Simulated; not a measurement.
Results of a calculation; reference values are marked as such.
Species: Pr III. Configuration: [Kr] 4d10 4f3 5s1.75 5p6 6p0.25 (fractional occupations, a model configuration).

Level of theory: scalar-relativistic Kohn-Sham, LDA (Slater exchange, Perdew-Wang correlation), spin-polarised, spherical densities, finite nucleus; open shells are filled with parallel spins first (spin-orbit coupling, left out, can overturn this in heavy ions); Fermi nuclear charge, rms radius 4.8919 fm (a radial shooting solver on a logarithmic mesh with Libxc functionals).

Energy parts (hartree):
part                       energy
total                  -9229.1887
kinetic                 9798.7220
electron-nucleus      -22367.2353
Hartree                 3548.0158
exchange-correlation    -208.6912

Orbitals (lengths in bohr, moments of r in powers of bohr):
orbital  occ.  eigenvalue (hartree)   <1/r>
1s up       1             -1535.547   64.62
1s down     1             -1535.546   64.62
2s up       1             -247.5176   14.91
2s down     1             -247.5162   14.91
2p up       3             -221.6562   14.10
2p down     3             -221.6551   14.10
3s up       1             -53.80035   5.422
3s down     1             -53.77094   5.424
3p up       3             -45.60603   5.132
3p down     3             -45.57685   5.134
3d up       5             -34.06350   4.872
3d down     5             -34.04038   4.874
4s up       1             -11.13044   2.268
4s down     1             -11.05271   2.269
4p up       3              -8.45189   2.089
4p down     3              -8.37346   2.090
4d up       5              -4.61904   1.821
4d down     5              -4.53988   1.821
5s up       1              -1.99062  0.8874
5s down  0.75              -1.93312  0.8793
5p up       3              -1.33137  0.7552
5p down     3              -1.28497  0.7451
4f up       3              -0.60717   1.217
4f down     0              -0.53647   1.195
6p up    0.25              -0.38589  0.2870
6p down     0              -0.36914  0.2829

The highest occupied level is 6p up at -10.501 eV. The configuration is held as typed, so some empty levels lie below it. Spin moment in Bohr magnetons: 3.5. The electron density at the nucleus is 4.317e+05 e/bohr^3 (large components only). The spin density at the nucleus is 46.21 e/bohr^3 (1s 0.15, 2s -0.22, 3s -3.66, 4s -0.62, 5s 50.56).

The calculation behind this took 0.18 s of wall time on one thread (processor not recorded).
